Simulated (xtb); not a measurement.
Input for xtb:
```
$ xtb mol.xyz --gfn 2 --chrg 1 --opt vtight --json

# file mol.xyz
7

O     -1.26799604    -1.03341981    -0.72759389
Ge    -0.06110170    -0.15359431    -0.08406752
O     -0.28756704     1.44701165     0.07212945
O      1.19938921    -1.07551401     0.38687842
H     -2.09212204    -0.63568040    -0.99927243
H      0.32511215     2.17895198     0.48243932
H      2.12809729    -0.78775681     0.72915137
```

**Question.** What total energy at the end of the optimisation does GFN2-xTB run with xtb 6.7.1 give?

**Answer.** -15.2458 Eh

**Question.** Predict the HOMO-LUMO gap from GFN2-xTB.

**Answer.** 5.92 eV
